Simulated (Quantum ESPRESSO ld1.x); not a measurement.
The run below uses ld1.x (Quantum ESPRESSO 7.5).

```
 &input
    atom='Cm',
    iswitch=1,
    rel=1,
    lsd=1,
    dft='PW',
    config='[Rn] 5f8',
    verbosity='high',
    prefix='ld1',
    max_out_wfc=37,
    file_charge='ld1.rho',
 /
```

Command: `OMP_NUM_THREADS=1 ld1.x < ld1.in > ld1.out`

Output:

```
     Program LD1 v.7.5 starts

     --------------------------- All-electron run ----------------------------

     scalar relativistic calculation

     atomic number is 96.00
     dft =PW   lsd =1 sic =0 latt =0  beta=0.20 tr2=1.0E-14
     Exchange-correlation= PW
                           (   1   4   0   0   0   0   0)
     mesh =2147 r(mesh) =  99.84828 a.u. xmin = -8.00 dx = 0.00800
     1 Ry =  13.60569312 eV, c = 137.03599908

     n l     nl                  e(Ry)          e(Ha)          e(eV)
     1 0     1S 1( 1.00)   -9473.986732149   -4736.993366074-128900.1561289
     2 0     2S 1( 1.00)   -1801.598334939    -900.799167469 -24511.9940761
     2 1     2P 1( 3.00)   -1472.086797077    -736.043398538 -20028.7612114
     3 0     3S 1( 1.00)    -461.727174117    -230.863587058  -6282.1182376
     3 1     3P 1( 3.00)    -371.284630815    -185.642315408  -5051.5847482
     4 0     4S 1( 1.00)    -121.178100772     -60.589050386  -1648.7120523
     4 1     4P 1( 3.00)     -91.710965642     -45.855482821  -1247.7912545
     3 2     3D 1( 5.00)    -298.300895886    -149.150447943  -4058.5904477
     5 0     5S 1( 1.00)     -28.214801521     -14.107400760   -383.8819310
     5 1     5P 1( 3.00)     -18.904558780      -9.452279390   -257.2096254
     4 2     4D 1( 5.00)     -63.983496333     -31.991748167   -870.5398160
     6 0     6S 1( 1.00)      -5.001400816      -2.500700408    -68.0475247
     5 2     5D 1( 5.00)      -9.648728031      -4.824364016   -131.2776326
     4 3     4F 1( 7.00)     -35.223378179     -17.611689089   -479.2384743
     6 1     6P 1( 3.00)      -2.815361639      -1.407680819    -38.3049465
     5 3     5F 1( 7.00)      -1.340811666      -0.670405833    -18.2426721
     1 0     1S 2( 1.00)   -9473.986901148   -4736.993450574-128900.1584283
     2 0     2S 2( 1.00)   -1801.595577410    -900.797788705 -24511.9565580
     2 1     2P 2( 3.00)   -1472.084208267    -736.042104133 -20028.7259889
     3 0     3S 2( 1.00)    -461.679184525    -230.839592262  -6281.4653059
     3 1     3P 2( 3.00)    -371.234658911    -185.617329455  -5050.9048458
     4 0     4S 2( 1.00)    -121.142358852     -60.571179426  -1648.2257587
     4 1     4P 2( 3.00)     -91.677877549     -45.838938774  -1247.3410681
     3 2     3D 2( 5.00)    -298.260386662    -149.130193331  -4058.0392917
     5 0     5S 2( 1.00)     -28.057176441     -14.028588220   -381.7373325
     5 1     5P 2( 3.00)     -18.706916046      -9.353458023   -254.5205590
     4 2     4D 2( 5.00)     -63.947121021     -31.973560511   -870.0449047
     6 0     6S 2( 1.00)      -4.782072071      -2.391036036    -65.0634051
     5 2     5D 2( 5.00)      -9.416908581      -4.708454290   -128.1235683
     4 3     4F 2( 7.00)     -35.172560651     -17.586280326   -478.5470666
     6 1     6P 2( 3.00)      -2.652032550      -1.326016275    -36.0827410
     5 3     5F 2( 1.00)      -1.118036983      -0.559018492    -15.2116681

     final scf error:  3.0E-15 reached in  32 iterations

     Etot =  -62419.941726 Ry,  -31209.970863 Ha, -849266.571877 eV
     Total magnetization:    6.00 Bohr mag.

     Ekin =   74966.581207 Ry,   37483.290604 Ha, 1019972.298389 eV
     Encl = -159397.865537 Ry,  -79698.932768 Ha,-2168718.442956 eV
     Eh   =   23001.420447 Ry,   11500.710224 Ha,  312950.268000 eV
     Exc  =    -990.077844 Ry,    -495.038922 Ha,  -13470.695310 eV

     normalization and overlap integrals

     s(1S/1S) =  1.000000  <r> =   0.0128  <r2> =    0.0002  r(max) =   0.0075
     s(1S/2S) = -0.060418
     s(1S/3S) = -0.026311
     s(1S/4S) = -0.013455
     s(1S/5S) = -0.006900
     s(1S/6S) = -0.003084
     s(2S/2S) =  1.000000  <r> =   0.0537  <r2> =    0.0034  r(max) =   0.0450
     s(2S/3S) = -0.017488
     s(2S/4S) = -0.008495
     s(2S/5S) = -0.004303
     s(2S/6S) = -0.001918
     s(2P/2P) =  1.000000  <r> =   0.0507  <r2> =    0.0032  r(max) =   0.0390
     s(2P/3P) = -0.012977
     s(2P/4P) = -0.006021
     s(2P/5P) = -0.002924
     s(2P/6P) = -0.001144
     s(3S/3S) =  1.000000  <r> =   0.1386  <r2> =    0.0220  r(max) =   0.1284
     s(3S/4S) = -0.006343
     s(3S/5S) = -0.003081
     s(3S/6S) = -0.001361
     s(3P/3P) =  1.000000  <r> =   0.1439  <r2> =    0.0241  r(max) =   0.1326
     s(3P/4P) = -0.005151
     s(3P/5P) = -0.002399
     s(3P/6P) = -0.000931
     s(4S/4S) =  1.000000  <r> =   0.2988  <r2> =    0.1007  r(max) =   0.2858
     s(4S/5S) = -0.002278
     s(4S/6S) = -0.000978
     s(4P/4P) =  1.000000  <r> =   0.3240  <r2> =    0.1191  r(max) =   0.3072
     s(4P/5P) = -0.001818
     s(4P/6P) = -0.000688
     s(3D/3D) =  1.000000  <r> =   0.1312  <r2> =    0.0201  r(max) =   0.1086
     s(3D/4D) = -0.003787
     s(3D/5D) = -0.001569
     s(5S/5S) =  1.000000  <r> =   0.6131  <r2> =    0.4202  r(max) =   0.5825
     s(5S/6S) = -0.000664
     s(5P/5P) =  1.000000  <r> =   0.6935  <r2> =    0.5397  r(max) =   0.6516
     s(5P/6P) = -0.000458
     s(4D/4D) =  1.000000  <r> =   0.3353  <r2> =    0.1293  r(max) =   0.3096
     s(4D/5D) = -0.001333
     s(6S/6S) =  1.000000  <r> =   1.3505  <r2> =    2.0383  r(max) =   1.2357
     s(5D/5D) =  1.000000  <r> =   0.8076  <r2> =    0.7407  r(max) =   0.7347
     s(4F/4F) =  1.000000  <r> =   0.3276  <r2> =    0.1251  r(max) =   0.2660
     s(4F/5F) = -0.000672
     s(6P/6P) =  1.000000  <r> =   1.6901  <r2> =    3.2143  r(max) =   1.4973
     s(5F/5F) =  1.000000  <r> =   1.2549  <r2> =    1.9435  r(max) =   0.9265
     s(1S/1S) =  1.000000  <r> =   0.0128  <r2> =    0.0002  r(max) =   0.0075
     s(1S/2S) = -0.060418
     s(1S/3S) = -0.026312
     s(1S/4S) = -0.013453
     s(1S/5S) = -0.006920
     s(1S/6S) = -0.003048
     s(2S/2S) =  1.000000  <r> =   0.0537  <r2> =    0.0034  r(max) =   0.0450
     s(2S/3S) = -0.017489
     s(2S/4S) = -0.008494
     s(2S/5S) = -0.004315
     s(2S/6S) = -0.001895
     s(2P/2P) =  1.000000  <r> =   0.0507  <r2> =    0.0032  r(max) =   0.0390
     s(2P/3P) = -0.012978
     s(2P/4P) = -0.006021
     s(2P/5P) = -0.002935
     s(2P/6P) = -0.001114
     s(3S/3S) =  1.000000  <r> =   0.1386  <r2> =    0.0220  r(max) =   0.1284
     s(3S/4S) = -0.006342
     s(3S/5S) = -0.003090
     s(3S/6S) = -0.001345
     s(3P/3P) =  1.000000  <r> =   0.1439  <r2> =    0.0241  r(max) =   0.1326
     s(3P/4P) = -0.005151
     s(3P/5P) = -0.002408
     s(3P/6P) = -0.000907
     s(4S/4S) =  1.000000  <r> =   0.2988  <r2> =    0.1007  r(max) =   0.2858
     s(4S/5S) = -0.002284
     s(4S/6S) = -0.000966
     s(4P/4P) =  1.000000  <r> =   0.3240  <r2> =    0.1191  r(max) =   0.3072
     s(4P/5P) = -0.001824
     s(4P/6P) = -0.000670
     s(3D/3D) =  1.000000  <r> =   0.1312  <r2> =    0.0201  r(max) =   0.1086
     s(3D/4D) = -0.003787
     s(3D/5D) = -0.001575
     s(5S/5S) =  1.000000  <r> =   0.6120  <r2> =    0.4186  r(max) =   0.5825
     s(5S/6S) = -0.000658
     s(5P/5P) =  1.000000  <r> =   0.6919  <r2> =    0.5374  r(max) =   0.6516
     s(5P/6P) = -0.000448
     s(4D/4D) =  1.000000  <r> =   0.3353  <r2> =    0.1292  r(max) =   0.3096
     s(4D/5D) = -0.001338
     s(6S/6S) =  1.000000  <r> =   1.3616  <r2> =    2.0738  r(max) =   1.2357
     s(5D/5D) =  1.000000  <r> =   0.8057  <r2> =    0.7378  r(max) =   0.7288
     s(4F/4F) =  1.000000  <r> =   0.3275  <r2> =    0.1250  r(max) =   0.2660
     s(4F/5F) = -0.000658
     s(6P/6P) =  1.000000  <r> =   1.7196  <r2> =    3.3325  r(max) =   1.5093
     s(5F/5F) =  1.000000  <r> =   1.3040  <r2> =    2.1411  r(max) =   0.9265

     ------------------------ End of All-electron run ------------------------
```

Run on one thread of a shared host, so times are rough (Intel(R) Xeon(R) Processor @ 2.60GHz): 1.1 s of CPU time, 1.1 s wall, 32 iterations on 2147 mesh points.
